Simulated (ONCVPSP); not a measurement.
Before and after: ONCV potential for Cm (Z = 96)

curium (Cm), optimised norm-conserving Vanderbilt (ONCV), made with ONCVPSP 4.0.1 (PBE, fully relativistic). Core [Xe] 4f14 5d10, reference 5f7 6s2 6p6 6d1 7s2. Waves: 6s+7s: rc 2.10 bohr, ncon 4, nbas 8, qcut 7 1/bohr, 2 projectors; 6p: rc 1.70 bohr, ncon 5, nbas 8, qcut 5.1 1/bohr, 2 projectors, debl 1.8 Ha; 6d: rc 4.00 bohr, ncon 4, nbas 8, qcut 3.8 1/bohr, 3 projectors, debl 2.9 Ha; 5f: rc 1.75 bohr, ncon 4, nbas 9, qcut 10.2 1/bohr, 2 projectors, debl 1.8 Ha. Local part: polynomial inside 1.50 bohr (lpopt 5, dvloc0 0 Ha). Core correction: none.

Open shells are filled in proportion to 2j + 1.

Change: all radii scaled by about 1.07 (s 2.24, p 1.82, d 4.26, f 1.86 bohr); local potential polynomial inside 1.60 bohr (lpopt 5, dvloc0 0 Ha).

Cutoffs: the cutoffs (Ha) at which the residual kinetic energy of the hardest occupied pseudo-wave falls to 1 and 0.1 mHa per electron; they do not see the model core or the augmentation charge, which bear on the density cutoff. Errors are all-electron minus pseudo energies relative to the spin-unpolarised reference configuration.

Question: Predict the effect on cutoff, ghosts and configuration errors.

Answer: The potential gets softer (55 Ha and 67 Ha → 47 Ha and 58 Ha); the lowest positive-energy flag moves from s at 16.8 eV to d5/2 at 47.0 eV; of the 3 tests that both files solve, the error grows in 2 and shrinks in 0 by more than 15 % and 0.3 meV (median size 6.6 → 38.1 meV); neither file shows a bound ghost. A larger radius leaves more room for a smooth pseudo-wave, so fewer plane waves are needed.

| quantity | base | changed |
| --- | --- | --- |
| cutoff, loose | 55 Ha | 47 Ha |
| cutoff, tight | 67 Ha | 58 Ha |
| loose cutoff by channel | s 15 Ha, p 55 Ha, d 4.7 Ha, f 41 Ha | s 14 Ha, p 47 Ha, d 4.6 Ha, f 39 Ha |
| bound ghosts | none | none |
| GHOST(+) flags under 300 eV | s at 16.8 eV, p3/2 at 113.1 eV, d5/2 at 222.0 eV, d3/2 at 256.0 eV | d5/2 at 47.0 eV, s at 65.2 eV, d3/2 at 87.3 eV, p3/2 at 149.7 eV, d5/2 at 171.3 eV |
| tests with a reliable result | 3 of 4 | 3 of 4 |
| error for 5f7 6s2 6p6 6d1 7s1, meV [ΔE 7.15 eV] | -0.6 | -33 |
| error for 5f7 6s2 6p6 6d1 7s0, meV [ΔE 19.99 eV] | -6.6 | -164 |
| error for 5f8 6s2 6p6 6d0 7s2, meV [ΔE -3.22 eV] | -38 | -38 |

Run times: of two timed runs behind this, the shorter took 9 s of wall time and the longer 9.3 s, on one thread (processor not recorded).
